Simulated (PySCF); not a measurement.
C₄H₉, charge +1, singlet, geometry from GFN2-xTB (a state made from the parent by changing its charge). Base run: PBE0/6-31G* run with PySCF.

PySCF was given this input:
```python
from pyscf import gto, scf, dft, solvent

mol = gto.M(
    atom='''
C    -0.333674    1.407760   -0.058496
C     0.000000    0.000000   -0.000000
C     1.368614   -0.410506    0.234367
C    -1.034941   -0.997254   -0.175871
H     0.273975    1.901949   -0.824832
H    -0.014901    1.903702    0.865168
H    -1.386932    1.605833   -0.238738
H     2.064487    0.415865    0.352457
H     1.703987   -1.065811   -0.577317
H     1.415111   -1.064057    1.112683
H    -1.544648   -0.838768   -1.132851
H    -0.677555   -2.021698   -0.113719
H    -1.833524   -0.837015    0.557149
''',
    basis='6-31g*',
    charge=1,
    spin=0,
    verbose=4,
)

mf = dft.RKS(mol)
mf.xc = 'pbe0'
mf.kernel()
```

Each row names what was changed in the base input (with any setting that the change needs).

```
change                                                       ΔE vs base (kcal/mol)  HOMO-LUMO gap (eV)
-----------------------------------------------------------  ---------------------  ------------------
base                                                                         0.000                7.68
model = IEF-PCM; solvent = 2-propanol                                       -56.61                7.73
model = COSMO; solvent = acetonitrile                                       -57.24                7.74
model = C-PCM; solvent = acetonitrile                                       -58.04                7.74
model = IEF-PCM; solvent = acetonitrile; lebedev_order = 41                 -58.10                7.74
model = IEF-PCM; solvent = acetonitrile; vdw_scale = 1.1                    -62.57                7.76
model = IEF-PCM; solvent = acetonitrile; vdw_scale = 1.0                     -68.7                7.79
model = IEF-PCM; solvent = n-hexane                                         -27.89                7.70
model = IEF-PCM; solvent = acetonitrile; vdw_scale = 1.4                    -51.50                7.71
model = IEF-PCM; solvent = water                                            -58.96                7.74
model = ddCOSMO; solvent = acetonitrile                                     -53.92                7.74
model = IEF-PCM; solvent = acetonitrile; lebedev_order = 11                 -57.69                7.73
```

The base is the gas phase, so ΔE is the electrostatic part of solvation at a fixed geometry, without cavity and dispersion terms.
